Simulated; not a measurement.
PBE against PBE0 for [C3H9OSi]+. Each level is taken at its own relaxed geometries (where no basis is named, def2-TZVP; DFT functionals carry a dispersion term only where D3 is named).

The structure compared is the lowest at PBE0 among those that both levels reach and that pass the checks made (modes over 15 cm⁻¹, clear bonding, no singlet with degenerate open orbitals and, where defined, T1 under 0.022 for singlets or 0.03 for open shells and <S²> within 0.1 of the pure value). Its geometry at PBE0:

```xyz
14

C      2.1783    -0.8553     0.0850
C      1.1122    -0.2060    -0.7484
O      0.4386     0.8211     0.0372
Si    -0.9950     1.1760     0.5400
C     -2.4977     0.2186     0.1923
H      2.7077    -1.5833    -0.5335
H      1.7552    -1.3852     0.9403
H      2.9014    -0.1203     0.4396
H      1.5295     0.3258    -1.6035
H      0.3654    -0.9203    -1.1009
H     -1.0081     2.4033     1.3460
H     -2.3080    -0.6772    -0.3998
H     -2.9689    -0.0599     1.1426
H     -3.2108     0.8628    -0.3370
```
Charge +1, spin multiplicity 1.

```json
[
 {"quantity": "triplet above singlet (kcal/mol)", "PBE": "65.7", "r2SCAN": "67.3", "B3LYP (VWN5)": "-", "PBE0": "72.5", "PBE − PBE0": "-6.8"},
 {"quantity": "mean C–C bond of the singlet (Å)", "PBE": "1.508", "r2SCAN": "1.502", "B3LYP (VWN5)": "1.507", "PBE0": "1.501", "PBE − PBE0": "+0.007"},
 {"quantity": "mean C–H bond of the singlet (Å)", "PBE": "1.100", "r2SCAN": "1.092", "B3LYP (VWN5)": "1.092", "PBE0": "1.092", "PBE − PBE0": "+0.007"},
 {"quantity": "mean C–Si bond of the singlet (Å)", "PBE": "1.828", "r2SCAN": "1.814", "B3LYP (VWN5)": "1.823", "PBE0": "1.815", "PBE − PBE0": "+0.012"},
 {"quantity": "mean O–C bond of the singlet (Å)", "PBE": "1.480", "r2SCAN": "1.475", "B3LYP (VWN5)": "1.476", "PBE0": "1.458", "PBE − PBE0": "+0.022"},
 {"quantity": "mean O–Si bond of the singlet (Å)", "PBE": "1.581", "r2SCAN": "1.565", "B3LYP (VWN5)": "1.563", "PBE0": "1.560", "PBE − PBE0": "+0.021"},
 {"quantity": "mean Si–H bond of the singlet (Å)", "PBE": "1.479", "r2SCAN": "1.467", "B3LYP (VWN5)": "1.465", "PBE0": "1.468", "PBE − PBE0": "+0.011"},
 {"quantity": "highest mode of the singlet (cm⁻¹)", "PBE": "3083", "r2SCAN": "3149", "B3LYP (VWN5)": "3141", "PBE0": "3165", "PBE − PBE0": "-82"},
 {"quantity": "harmonic zero-point energy of the singlet (kcal/mol)", "PBE": "70.52", "r2SCAN": "72.39", "B3LYP (VWN5)": "72.49", "PBE0": "72.79", "PBE − PBE0": "-2.27"}
]
```

A dash: that level gave no like point that passes the checks.

Energy differences are electronic, without zero-point terms. Open shells are unrestricted. Singlets are unrestricted at PBE, r2SCAN, PBE0, B3LYP (VWN5). Only some starts were tried; other isomers or loose complexes may lie lower. Modes are matched by rank, not by symmetry. The multiplicity alone is fixed; the levels may sit in different spatial states. 

PBE0 is itself an approximate functional, so these are differences between two approximations. Differences are taken before rounding.
Like structures have the same bonds, angles within 12° and torsions within 30°; open shells and d-metal species must also agree within 0.045 Å and 12 % in the top mode, and such a diatomic may not be both longer by over 0.015 Å and stiffer by over 3 % at one level, to screen out the grossest mismatches of electronic state.
Bonds are judged by distance (1.2 times the sum of covalent radii, 1.32 for bridging hydrogen, 1.5 where pieces are held stiffly; atoms across a flat four-ring of two O, N, S or halogen bridges, and doubly bridged s-block atoms, are not joined).
